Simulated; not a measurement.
One start relaxed at several levels (unnamed code in def2-TZVP with def2 ECPs; no orbitals frozen; r2SCANh unrestricted, CAM-B3LYP unrestricted, MP2 restricted, CCSD(T) restricted): ReH5, multiplicity 1.

```xyz
6

Re     0.0193     0.0353    -0.0861
H      0.0063    -0.0059     1.7625
H      1.7844     0.0071    -0.4122
H      0.0128     1.7518    -0.4272
H     -1.7896    -0.0358    -0.3823
H     -0.0332    -1.7525    -0.4547
```
Charge 0, spin multiplicity 1.

MP2 started from a stationary point reached with r2SCANh/def2-TZVP with def2 ECPs; CCSD(T) started from a stationary point reached with r2SCANh/def2-TZVP with def2 ECPs. Bonds are judged by distance (1.2 times the sum of covalent radii, 1.32 for bridging hydrogen, 1.5 where pieces are held stiffly; atoms across a flat four-ring of two O, N, S or halogen bridges, and doubly bridged s-block atoms, are not joined).

```
level      first stationary point  lowering from it (kcal/mol)                                                   final structure  point group  Re–H bonds (Å)  lowest mode (cm⁻¹)  rough cost (core-s, shared machine)
---------  ----------------------  ---------------------------  ----------------------------------------------------------------  -----------  --------------  ------------------  -----------------------------------
r2SCANh                   minimum                          0.0  same bonds, five-coordinate with largest angles of 120° and 118°           Cs  1.612 to 1.647                 226                                  200
CAM-B3LYP                 minimum                          0.0  same bonds, five-coordinate with largest angles of 120° and 118°           Cs  1.616 to 1.654                 247                                  100
MP2                       minimum                          0.0  same bonds, five-coordinate with largest angles of 117° and 117°           Cs  1.598 to 1.630                 296        40 (from a pre-relaxed start)
CCSD(T)                   minimum                          0.0  same bonds, five-coordinate with largest angles of 120° and 118°           Cs               …                   …       400 (from a pre-relaxed start)
```

Estimate the withheld CCSD(T) entries.


- CCSD(T), Re–H bonds (Å): 1.617 to 1.656
- CCSD(T), lowest mode (cm⁻¹): 253

Spin–orbit coupling is left out, which matters for heavy atoms.
r2SCANh: At this level the state lies 0.03 kcal/mol above the end found at multiplicity 3.
r2SCANh, CAM-B3LYP: At the end point <S²> = 0.00.
CAM-B3LYP, MP2, CCSD(T): No other multiplicity that converged ends lower.
CCSD(T): The log notes that the restricted HF determinant, a minimum among restricted ones, is lowered by spin polarisation, as is common in HF with low-lying triplets, stretched bonds or diradicals.
CCSD(T): Frozen orbitals beyond the core potentials: 0.
